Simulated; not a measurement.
Isolated molecules relaxed with PBE0-D4/def2-TZVP; ΔE leaves out vibrations. CBS: MP2 limit from def2 TZ/QZ plus the TZ coupled-cluster correction, frozen cores. Functionals use def2-TZVPP. B3LYP here is the variant with VWN-RPA as its local correlation; programs differ in this. One conformer a species, not always the lowest.

Consider the isomerisation: `C[Si](O)(S)BF` → `FCOB[SiH2]S`.

`C[Si](O)(S)BF`:

Cartesian coordinates in Å:
```
C 0.585 -1.001 1.270
Si -0.250 -0.059 -0.104
O -1.894 -0.104 -0.004
S 0.476 -1.001 -1.903
B 0.339 1.871 -0.281
F -0.424 2.749 -0.910
H 1.671 -0.896 1.208
H 0.344 -2.066 1.222
H 0.259 -0.622 2.242
H -2.322 -0.957 -0.099
H -0.198 -0.183 -2.729
H 1.414 2.269 0.087
```

`FCOB[SiH2]S`:

Z-matrix (Å, degrees):
```
C
O 1 1.393
F 1 1.361 2 108.7
H 1 1.092 2 108.3 3 -117.4
H 1 1.095 2 110.8 3 119.0
B 2 1.351 1 121.5 3 -101.7
Si 6 2.020 2 120.0 1 174.9
H 6 1.207 2 118.5 1 -3.3
S 7 2.152 6 106.7 2 -117.8
H 7 1.485 6 114.5 2 -2.9
H 7 1.491 6 111.5 2 120.9
H 9 1.344 7 94.7 6 -52.8
```

```json
{"level": "PBE-D4", "ΔE (kJ/mol)": "235.6", "difference from CCSD(T)/CBS": "-16.0"}
{"level": "r2SCAN-D4", "ΔE (kJ/mol)": "247.8", "difference from CCSD(T)/CBS": "-3.8"}
{"level": "PBE0-D4", "ΔE (kJ/mol)": "240.6", "difference from CCSD(T)/CBS": "-11.0"}
{"level": "B3LYP-D4", "ΔE (kJ/mol)": "241.6", "difference from CCSD(T)/CBS": "-10.0"}
{"level": "ωB97X-V", "ΔE (kJ/mol)": "237.3", "difference from CCSD(T)/CBS": "-14.3"}
{"level": "ωB97M-V", "ΔE (kJ/mol)": "246.5", "difference from CCSD(T)/CBS": "-5.1"}
{"level": "B2PLYP", "ΔE (kJ/mol)": "243.9", "difference from CCSD(T)/CBS": "-7.7"}
{"level": "PBE", "ΔE (kJ/mol)": "231.4", "difference from CCSD(T)/CBS": "-20.2"}
{"level": "r2SCAN", "ΔE (kJ/mol)": "246.8", "difference from CCSD(T)/CBS": "-4.8"}
{"level": "PBE0", "ΔE (kJ/mol)": "236.9", "difference from CCSD(T)/CBS": "-14.7"}
{"level": "B3LYP", "ΔE (kJ/mol)": "234.6", "difference from CCSD(T)/CBS": "-17.0"}
{"level": "HF/def2-TZVPP", "ΔE (kJ/mol)": "232.0", "difference from CCSD(T)/CBS": "-19.6"}
{"level": "MP2/def2-TZVPP", "ΔE (kJ/mol)": "260.4", "difference from CCSD(T)/CBS": "8.8"}
{"level": "SCS-MP2/def2-TZVPP", "ΔE (kJ/mol)": "248.5", "difference from CCSD(T)/CBS": "-3.1"}
{"level": "CCSD/def2-TZVPP", "ΔE (kJ/mol)": "243.9", "difference from CCSD(T)/CBS": "-7.7"}
{"level": "CCSD(T)/def2-TZVPP", "ΔE (kJ/mol)": "243.9", "difference from CCSD(T)/CBS": "-7.7"}
{"level": "HF/def2-QZVPP", "ΔE (kJ/mol)": "232.7", "difference from CCSD(T)/CBS": "-18.9"}
{"level": "MP2/def2-QZVPP", "ΔE (kJ/mol)": "265.1", "difference from CCSD(T)/CBS": "13.5"}
{"level": "SCS-MP2/def2-QZVPP", "ΔE (kJ/mol)": "253.5", "difference from CCSD(T)/CBS": "1.9"}
{"level": "HF/CBS(def2)", "ΔE (kJ/mol)": "232.8", "difference from CCSD(T)/CBS": "-18.8"}
{"level": "MP2/CBS(def2)", "ΔE (kJ/mol)": "268.1", "difference from CCSD(T)/CBS": "16.5"}
{"level": "CCSD/CBS(def2)", "ΔE (kJ/mol)": "251.6", "difference from CCSD(T)/CBS": "0.0"}
{"level": "CCSD(T)/CBS", "ΔE (kJ/mol)": "251.6", "difference from CCSD(T)/CBS": "0"}
```

Largest T1 diagnostic among the species: 0.013.

The D4 term adds +7.0 kJ/mol with B3LYP and +3.7 kJ/mol with PBE0; it sums over pairs of atoms, weighted by their polarisabilities, and B3LYP, whose exchange is more repulsive, gets the larger term. In def2-TZVPP, CCSD(T) changes the Hartree–Fock value by +11.9 kJ/mol (the triples alone add −0.0 kJ/mol) and MP2 changes it by +28.5 kJ/mol.

CCSD(T)/CBS has its own doubt, a few kJ/mol and more with outer-core shells, so smaller differences from it don't rank the levels.

Wall-clock times of runs on species here (12 atoms): PBE-D4/def2-TZVPP single point (2 runs), 1.9 to 2 s each; B3LYP-D4/def2-TZVPP single point (2 runs), 2.3 to 2.7 s each; wB97X-V/def2-TZVPP single point (2 runs), 2.6 s each; wB97M-V/def2-TZVPP single point (2 runs), 3.1 to 3.5 s each; MP2/def2-QZVPP single point (2 runs), 3.4 to 3.8 s each; PBE0-D4/def2-TZVP relaxation (2 runs), 25 to 43 s each. They ran on one NVIDIA H100 GPU, with 2 threads of AMD EPYC 7R13. The hosts and some GPUs were shared with other jobs. The program was a development build.
